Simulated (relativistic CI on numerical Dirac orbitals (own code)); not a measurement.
**Electric-dipole transitions in Ra XXXV**

Calculated at this level of theory: Dirac-Coulomb-Breit CI, separate exchange-only KLI orbitals for each configuration, model QED, unscaled Slater integrals (own radial code, finite nucleus).

CI space (outside the closed core [Ar] 3d10 4p6): 4s2.4d10.4f8, 4s2.4d9.4f9, 4s2.4d10.4f7.5s, 4s2.4d8.4f10, 4s2.4d10.4f6.5s2, 4s.4d10.4f9, 4s2.4d10.4f7.6s, 4d10.4f10, 4s2.4d10.4f7.7s, 4s.4d10.4f7.5s2. Levels of other configurations are missing.

| λ vac (Å) | Lower | Upper | A (s⁻¹) | E lower (eV) | E upper (eV) |
| --- | --- | --- | --- | --- | --- |
| 51.886 | 4s2.4d10.4f8 5D_4 [2] | 4s2.4d10.4f7.5s 5G°_5 [394] | 5.22e+05 | 1.859 | 240.817 |
| 52.178 | 4s2.4d10.4f8 7F_6 [1] | 4s2.4d10.4f7.5s 3K°_6 [364] | 4.35e+05 | 0.000 | 237.616 |
| 52.392 | 4s2.4d10.4f8 7F_6 [1] | 4s2.4d10.4f7.5s 5I°_7 [357] | 4.71e+05 | 0.000 | 236.647 |
| 52.443 | 4s2.4d10.4f8 7F_6 [1] | 4s2.4d10.4f7.5s 5L°_7 [355] | 5.30e+05 | 0.000 | 236.418 |
| 52.567 | 4s2.4d10.4f8 5D_4 [2] | 4s2.4d10.4f7.5s 5K°_5 [365] | 4.32e+05 | 1.859 | 237.720 |
| 52.652 | 4s2.4d10.4f8 7F_6 [1] | 4s2.4d10.4f7.5s 5I°_6 [345] | 3.16e+05 | 0.000 | 235.478 |
| 52.734 | 4s2.4d10.4f8 7F_5 [4] | 4s2.4d10.4f7.5s 5H°_6 [390] | 4.12e+05 | 5.535 | 240.645 |
| 53.043 | 4s2.4d10.4f8 7F_6 [1] | 4s2.4d10.4f7.5s 7I°_7 [337] | 6.59e+05 | 0.000 | 233.741 |
| 53.254 | 4s2.4d10.4f8 7F_6 [1] | 4s2.4d10.4f7.5s 7I°_6 [329] | 2.66e+05 | 0.000 | 232.815 |
| 53.561 | 4s2.4d10.4f8 7F_5 [4] | 4s2.4d10.4f7.5s 5G°_6 [359] | 3.04e+05 | 5.535 | 237.016 |
| 53.618 | 4s2.4d10.4f8 7F_6 [1] | 4s2.4d10.4f7.5s 7D°_5 [323] | 2.27e+05 | 0.000 | 231.236 |
| 53.948 | 4s2.4d10.4f8 7F_4 [9] | 4s2.4d10.4f7.5s 5G°_5 [394] | 5.62e+05 | 10.995 | 240.817 |
| 54.330 | 4s2.4d10.4f8 7F_6 [7] | 4s2.4d10.4f7.5s 5I°_7 [357] | 2.75e+05 | 8.443 | 236.647 |
| 55.098 | 4s2.4d10.4f8 7F_5 [4] | 4s2.4d10.4f7.5s 7G°_6 [321] | 7.69e+05 | 5.535 | 230.559 |
| 55.340 | 4s2.4d10.4f8 7F_6 [7] | 4s2.4d10.4f7.5s 7H°_7 [327] | 2.66e+05 | 8.443 | 232.482 |
| 55.849 | 4s2.4d10.4f8 7F_4 [9] | 4s2.4d10.4f7.5s 5G°_5 [332] | 4.77e+05 | 10.995 | 232.994 |
| 55.852 | 4s2.4d10.4f8 5H_5 [12] | 4s2.4d10.4f7.5s 5I°_6 [345] | 4.77e+05 | 13.491 | 235.478 |
| 55.980 | 4s2.4d10.4f8 3H_6 [18] | 4s2.4d10.4f7.5s 5I°_7 [357] | 6.16e+05 | 15.169 | 236.647 |
| 56.132 | 4s2.4d10.4f8 5H_5 [12] | 4s2.4d10.4f7.5s 5I°_6 [341] | 7.47e+05 | 13.491 | 234.373 |
| 56.179 | 4s2.4d10.4f8 5D_2 [3] | 4s2.4d10.4f7.5s 7I°_3 [306] | 7.33e+05 | 5.250 | 225.946 |

Terms are leading LS components. Brackets give the number of a level in order of energy, since labels repeat. The list gives strong lines, with weight on those to low levels, without lines whose two gauges differ by over a factor of 2.5, among the lowest 400 of 9810 levels, so that lines to higher ones, which can be the strongest, are missing. Levels whose partners in the same complex of configurations lie outside the list can be far off, and so can their lines. Rates are taken at the computed energies, electric ones in the length gauge.

At this charge energies of transitions that change n are usually good to better than 1 %, and those within a shell (Δn = 0) to a few per cent. Terms inside the open d or f shell come out 10 to 20 % too wide with unscaled integrals.

LS names give the leading component of a level, which can be under half, so a name can repeat, a term be missing and a line seem to break the LS rules.

Cost: the run behind this took 22 s of wall time on one thread (processor not recorded).
